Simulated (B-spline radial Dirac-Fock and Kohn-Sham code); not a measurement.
# Ra⁶²⁺: scattering cross sections and density moments

System: radium as Ra⁶²⁺ in the configuration [Ar] 3d8.

Method: Dirac-Fock densities. Computed with a B-spline atomic structure program.

| Item | Value |
| --- | --- |
| Sum of ⟨r⟩ | 2.826 bohr |
| Sum of ⟨r²⟩ | 0.4313 bohr² |
| Sum of ⟨1/r⟩ | 574.16 per bohr |
| Langevin diamagnetic susceptibility | -0.342 × 10⁻⁶ cm³/mol |
| Lamb shielding (α²/3)Σ⟨1/r⟩ | 10190 ppm |

Coherent scattering is the Thomson cross section weighted by f₀², without anomalous dispersion; incoherent scattering is Klein-Nishina weighted by S. The Lamb formula is the non-relativistic shielding expression. Electron correlation is left out. A dash stands where the photon energy is too low for the impulse approximation behind that column.

```tsv
hν (keV)	coherent (b)	incoherent (b)	incoherent per electron (b)
1	449.3	–	–
5	440.9	–	–
8.0478	427.5	–	–
20	337.5	–	–
30	253.9	–	–
50	143.0	5.433	0.209
200	17.53	8.393	0.323
500	3.431	6.954	0.267
```

Incoherent scattering overtakes coherent scattering between 200 and 500 keV.
